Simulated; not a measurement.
# Molecular dynamics of H$_{6}$OSSi$_{3}$

Input file:

```yaml
crystal:
  periodic: [false, false, false]
  atoms:
    - { symbol: O, position_ang: [-1.617627, 2.053212, 1.125857] }
    - { symbol: Si, position_ang: [-0.112793, 1.540073, 0.629158] }
    - { symbol: Si, position_ang: [0.234359, -0.80151, 0.999005] }
    - { symbol: Si, position_ang: [0.923141, -1.00867, -1.226006] }
    - { symbol: S, position_ang: [-0.420919, 0.556438, -1.912725] }
    - { symbol: H, position_ang: [-2.255273, 1.390501, 1.424469] }
    - { symbol: H, position_ang: [0.27247, 1.784615, -0.937728] }
    - { symbol: H, position_ang: [1.116073, -1.173913, 2.14618] }
    - { symbol: H, position_ang: [-1.094611, -1.472278, 1.148963] }
    - { symbol: H, position_ang: [0.660156, -2.275688, -1.966446] }
    - { symbol: H, position_ang: [2.360523, -0.649779, -1.410126] }
basis:
  gaussian: { orbitals: def2-SVP }
hamiltonian:
  xc: b3lyp
  dispersion: d4
md:
  timestep: 0.5
  n_steps: 200
  ensemble: nve
  temperature: 300.0
  initial_velocities: maxwell_boltzmann
  seed: 2882
```

Command:

```bash
$ dft run input.yaml --threads 2 --pin off --max-ram 3072MiB --backend cpu --events-out ev --progress --plain --runs-dir out
```

It starts at the highest image of a converged band. Of that band: Neighbouring images differ by up to 1.4 eV, so the band resolves the path poorly. A vibrational analysis at the climbing image gives one clearly imaginary mode, 889i cm⁻¹: a first-order saddle point.

Output, in part (step lines, the closing report, with atoms numbered from 0):

```
md step     0: t =     0.00 fs  T =   300.0 K  F+E_penalty+E_count = -36603.06602268 eV  E_kin = 0.349002 eV  conserved = -36602.71702068 eV  (28 SCF iters)
[... lines left out ...]
Total energy: -36604.09386546 eV, -1345.1756384096 hartree
Atom 0 at    -1.715078     1.972112     0.736224 Å, force     0.878459    -0.267250     0.509509 eV/Å
Atom 1 at    -0.154171     1.387164     0.506287 Å, force     0.292055     0.303183    -2.104327 eV/Å
Atom 2 at     0.429912    -0.896455     1.154223 Å, force    -0.425591    -0.065649    -0.237931 eV/Å
Atom 3 at     0.726971    -0.981902    -1.184513 Å, force     0.782157     0.842889    -0.763684 eV/Å
Atom 4 at    -0.393976     0.705906    -1.823520 Å, force    -0.259765     1.338357     2.253343 eV/Å
Atom 5 at    -1.786374     2.886196     1.017144 Å, force    -0.130703     0.407297     0.150606 eV/Å
Atom 6 at     1.098964     2.469864     0.690145 Å, force    -1.614472    -1.091624    -0.051350 eV/Å
Atom 7 at     1.722728    -1.071700     1.863988 Å, force     0.115637     0.100923     0.139293 eV/Å
Atom 8 at    -0.596816    -1.776538     1.834332 Å, force     0.105535     0.392903    -0.224521 eV/Å
Atom 9 at     0.344031    -1.777648    -2.358462 Å, force     0.272037    -1.184670     0.147946 eV/Å
Atom 10 at     2.136696    -0.433507    -1.352126 Å, force    -0.015351    -0.776358     0.181116 eV/Å
Dipole moment:     0.099686     0.108214     0.680970 e Å
```

The steps, from the saved trajectory:

| time (fs) | T (K) | potential energy less start (eV) | conserved less start (meV/atom) |
| --- | --- | --- | --- |
| 0.0 | 300 | 0.000 | 0.00 |
| 3.0 | 200 | 0.118 | 0.14 |
| 6.0 | 166 | 0.158 | 0.19 |
| 9.0 | 197 | 0.120 | 0.03 |
| 12.0 | 173 | 0.149 | 0.13 |
| 15.0 | 331 | -0.034 | 0.18 |
| 18.0 | 591 | -0.337 | 0.11 |
| 21.0 | 1039 | -0.860 | 0.02 |
| 24.0 | 1390 | -1.268 | 0.05 |
| 27.0 | 1419 | -1.301 | 0.04 |
| 30.0 | 1353 | -1.226 | -0.05 |
| 33.0 | 1111 | -0.942 | 0.15 |
| 36.0 | 993 | -0.805 | 0.08 |
| 39.0 | 835 | -0.623 | 0.01 |
| 42.0 | 756 | -0.528 | 0.23 |
| 45.0 | 1140 | -0.976 | 0.06 |
| 48.0 | 1308 | -1.173 | 0.03 |
| 51.0 | 1455 | -1.343 | 0.10 |
| 54.0 | 1626 | -1.542 | 0.06 |
| 57.0 | 1436 | -1.322 | 0.03 |
| 60.0 | 1078 | -0.904 | 0.08 |
| 63.0 | 751 | -0.522 | 0.26 |
| 66.0 | 838 | -0.624 | 0.13 |
| 69.0 | 1215 | -1.064 | 0.04 |
| 72.0 | 1482 | -1.373 | 0.17 |
| 75.0 | 1676 | -1.601 | 0.01 |
| 78.0 | 1569 | -1.476 | 0.02 |
| 81.0 | 1317 | -1.181 | 0.18 |
| 84.0 | 1147 | -0.984 | 0.09 |
| 87.0 | 968 | -0.776 | 0.08 |
| 90.0 | 938 | -0.740 | 0.18 |
| 93.0 | 1061 | -0.884 | 0.09 |
| 96.0 | 1159 | -1.000 | 0.02 |
| 99.0 | 1176 | -1.019 | 0.08 |

All steps were run. The conserved energy stayed within 0.28 meV per atom of its start (net change -0.02 meV per atom), so the integration is sound. The system heated up, since it started high on the potential surface and ran downhill. A run of 0.1 ps of so small a system gives no equilibrium averages. The orbitals stay closed-shell, which can raise the energy where a bond breaks towards radicals; this wasn't checked here.

The step under study would form S5–H7 and break Si2–H7. These pairs go: S5–H7 1.71 → 3.41 Å, Si2–H7 1.63 → 1.67 Å. In the last frame they stand as before the step (other bonds may differ from the relaxed reactants and products). Also joined: Si2–S5 2.74 → 2.44 Å. It ends as one piece, H6OSSi3. Pairs count as bonded within 1.25 times the sum of covalent radii (0.12 Å more for H–H).

Last frame:

```xyz
11
Properties=species:S:1:pos:R:3
O -1.715 1.972 0.736
Si -0.154 1.387 0.506
Si 0.430 -0.896 1.154
Si 0.727 -0.982 -1.185
S -0.394 0.706 -1.823
H -1.786 2.886 1.017
H 1.099 2.470 0.690
H 1.723 -1.072 1.864
H -0.597 -1.776 1.834
H 0.344 -1.778 -2.358
H 2.137 -0.433 -1.352
```

The run took 13 min on 2 threads of Arm Neoverse V1 (shared host), peak memory 0.29 GiB.
